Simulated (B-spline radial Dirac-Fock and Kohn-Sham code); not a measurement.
# Lr⁷⁺: non-radiative channels of the 4d3/2 vacancy

System: the Lr⁷⁺ ion in the configuration [Rn] 5f10.

The run's input, task.json:

```json
{"items": [{
  "Z": 103,
  "q": 7,
  "cfg": [[1, 0, 2], [2, 0, 2], [2, 1, 6], [3, 0, 2], [3, 1, 6], [3, 2, 10], [4, 0, 2], [4, 1, 6], [4, 2, 10], [4, 3, 14], [5, 0, 2], [5, 1, 6], [5, 2, 10], [5, 3, 10], [6, 0, 2], [6, 1, 6]],
  "A": 266,
  "rrms": 5.9465,
  "do": ["binding", "quiet", "decay"],
  "holes": ["K", "L1", "L2", "L3", "M1", "M2", "M3", "M4", "M5", "N1", "N2", "N3", "N4", "N5", "N6", "N7"]
}]}
```

Run with: `python xray_run.py task.json out`

Model: a relativistic independent-particle model: LDA orbitals of the hole state, radiative multipoles to third order, Auger rates from the Coulomb interaction with a continuum orbital, Dirac-Fock energies. Program: a radial atomic solver. Kinetic energies are configuration averages from the vacuum level; the two-hole energies are estimated from single-hole states.

| transition | kinetic energy (eV) | width (meV) | share (%) |
| --- | --- | --- | --- |
| N4-N6O3 | 52.89 | 905 | 16.1 |
| N4-N7O3 | 74.39 | 60.5 | 1.1 |
| N4-O1O2 | 101.7 | 18.1 | 0.3 |
| N4-N6O4 | 190.4 | 922 | 16.4 |
| N4-N6O5 | 208.6 | 961 | 17.1 |
| N4-N7O4 | 211.5 | 962 | 17.1 |
| N4-N7O5 | 230.2 | 39.0 | 0.7 |
| N4-N6P1 | 313.0 | 204 | 3.6 |
| N4-N6P2 | 347.5 | 172 | 3.1 |
| N4-O1O4 | 354.8 | 85.8 | 1.5 |
| N4-N6O6 | 365.2 | 87.5 | 1.6 |
| N4-N6O7 | 368.3 | 87.2 | 1.6 |
| N4-N6P3 | 374.6 | 166 | 2.9 |
| N4-O2O4 | 448.4 | 66.0 | 1.2 |
| N4-O1O6 | 527.8 | 23.0 | 0.4 |
| N4-O1O7 | 531.1 | 20.1 | 0.4 |
| N4-O3O4 | 564.6 | 131 | 2.3 |
| N4-O4O4 | 701.0 | 90.5 | 1.6 |
| N4-O4O5 | 718.7 | 175 | 3.1 |
| N4-O4O6 | 874.8 | 83.8 | 1.5 |
| N4-O4O7 | 877.1 | 116 | 2.1 |
| N4-O4P3 | 881.9 | 25.4 | 0.5 |

Coster-Kronig rates are the weakest part of this model and often come out 1.5 to 2.5 times too large. The listed channels hold 96 % of the non-radiative rate. Summed by principal shells, of 5.62 eV in all: NNO 72.0 %, NOO 16.3 %, NNP 10.2 %, NOP 1.4 %.

Values without a named source are computed, but for edge energies of neutral atoms, which are taken from tables.
